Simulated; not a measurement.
Reactions of C2H7FGeO, SMILES `[CH3][Ge]([CH3])([OH])[F]`.

Isolated molecules relaxed with PBE0-D4/def2-TZVP; ΔE leaves out vibrations. CBS: MP2 limit from def2 TZ/QZ plus the TZ coupled-cluster correction, frozen cores. This one scheme is used for every species. DFT in def2-TZVPP. Triplets are unrestricted, without spin–orbit coupling. Elements past krypton have def2 core potentials. For Ge, Ta outer-core shells are correlated without core-valence functions, which leaves a few kJ/mol of doubt a bond. Scalar relativity is left out up to krypton. One conformer a species, not always the lowest.

```json
{"reaction": "`[CH3][Ge]([CH3])([OH])[F]` + `N=CS` → `CSC=N` + `[CH3][GeH]([OH])[F]`", "HF/CBS(def2) (kJ/mol)": "35", "ωB97X-V (kJ/mol)": "36", "ωB97M-V (kJ/mol)": "37", "MP2/CBS(def2) (kJ/mol)": "37", "CCSD(T)/CBS(def2) (kJ/mol)": "39"}
{"reaction": "`[CH3][Ge]([CH3])([OH])[F]` + `[OH][Ta]([OH])([OH])([F])[F]` → `C[O][Ta]([OH])([OH])([F])[F]` + `[CH3][GeH]([OH])[F]`", "HF/CBS(def2) (kJ/mol)": "66", "ωB97X-V (kJ/mol)": "76", "ωB97M-V (kJ/mol)": "81", "MP2/CBS(def2) (kJ/mol)": "88", "CCSD(T)/CBS(def2) (kJ/mol)": "82"}
{"reaction": "`[CH3][Ge]([CH3])([OH])[F]` → `[CH2]` (triplet) + `[CH3][GeH]([OH])[F]`", "HF/CBS(def2) (kJ/mol)": "327", "ωB97X-V (kJ/mol)": "488", "ωB97M-V (kJ/mol)": "482", "MP2/CBS(def2) (kJ/mol)": "496", "CCSD(T)/CBS(def2) (kJ/mol)": "481"}
{"reaction": "`[CH3][Ge]([CH3])([OH])[F]` + H–F → `[CH3][Ge]([OH])([F])[F]` + CH₄", "HF/CBS(def2) (kJ/mol)": "-114", "ωB97X-V (kJ/mol)": "-94", "ωB97M-V (kJ/mol)": "-91", "MP2/CBS(def2) (kJ/mol)": "-80", "CCSD(T)/CBS(def2) (kJ/mol)": "-82"}
{"reaction": "`[CH3][Ge]([CH3])([OH])[F]` + NH₃ → `[CH3][Ge]([NH2])([OH])[F]` + CH₄", "HF/CBS(def2) (kJ/mol)": "-38", "ωB97X-V (kJ/mol)": "-29", "ωB97M-V (kJ/mol)": "-28", "MP2/CBS(def2) (kJ/mol)": "-27", "CCSD(T)/CBS(def2) (kJ/mol)": "-26"}
{"reaction": "`[CH3][Ge]([CH3])([OH])[F]` + `[OH][GeH2][F]` → `[CH3][GeH]([OH])[F]` + `[CH3][GeH]([OH])[F]`", "HF/CBS(def2) (kJ/mol)": "-5", "ωB97X-V (kJ/mol)": "-3", "ωB97M-V (kJ/mol)": "-3", "MP2/CBS(def2) (kJ/mol)": "-4", "CCSD(T)/CBS(def2) (kJ/mol)": "-4"}
{"reaction": "`[CH3][Ge]([CH3])([OH])[F]` + H₂O → `[CH3][Ge]([OH])([OH])[F]` + CH₄", "HF/CBS(def2) (kJ/mol)": "-74", "ωB97X-V (kJ/mol)": "-61", "ωB97M-V (kJ/mol)": "-59", "MP2/CBS(def2) (kJ/mol)": "-54", "CCSD(T)/CBS(def2) (kJ/mol)": "-54"}
{"reaction": "`[CH3][Ge]([CH3])([OH])[F]` → ethane + `[OH][Ge][F]`", "HF/CBS(def2) (kJ/mol)": "67", "ωB97X-V (kJ/mol)": "82", "ωB97M-V (kJ/mol)": "68", "MP2/CBS(def2) (kJ/mol)": "92", "CCSD(T)/CBS(def2) (kJ/mol)": "82"}
{"reaction": "`[CH3][Ge]([CH3])([OH])[F]` → fluoromethane + `[CH3][Ge][OH]`", "HF/CBS(def2) (kJ/mol)": "268", "ωB97X-V (kJ/mol)": "284", "ωB97M-V (kJ/mol)": "271", "MP2/CBS(def2) (kJ/mol)": "300", "CCSD(T)/CBS(def2) (kJ/mol)": "281"}
{"reaction": "`[CH3][Ge]([CH3])([OH])[F]` + HCl → `[CH3][Ge]([OH])([F])[Cl]` + CH₄", "HF/CBS(def2) (kJ/mol)": "-106", "ωB97X-V (kJ/mol)": "-95", "ωB97M-V (kJ/mol)": "-94", "MP2/CBS(def2) (kJ/mol)": "-92", "CCSD(T)/CBS(def2) (kJ/mol)": "-89"}
```

Largest T1 diagnostic: 0.018, for `[OH][Ta]([OH])([OH])([F])[F]`.

Wall-clock times of runs on species here (2 to 12 atoms): PBE0-D4/def2-TZVPP single point (21 runs), 0.15 to 12 s each on 2 to 4 threads, plus one NVIDIA H100 GPU for one of the runs; B97M-V/def2-TZVPP single point (17 runs), 0.45 to 17 s each on 2 to 4 threads; wB97X-V/def2-TZVPP single point (21 runs), 0.4 to 15 s each on 2 to 4 threads, plus one NVIDIA H100 GPU for one of the runs; CCSD(T)/def2-TZVPP single point (21 runs), 0.25 s to 4.4 min each on 2 to 4 threads, plus one NVIDIA H100 GPU for 6 of the runs; PBE0-D4/def2-TZVP relaxation (21 runs), 0.65 to 56 s each on 2 to 4 threads, plus one NVIDIA H100 GPU for 4 of the runs; PBE0-D4/def2-TZVP vibrational analysis (17 runs), 0.8 s to 2.5 min each on 2 to 4 threads, plus one NVIDIA H100 GPU for 2 of the runs. They ran on various AMD EPYC, Arm Neoverse and Intel Xeon processors (where recorded). Some hosts and some GPUs were shared with other jobs. The program was a development build.
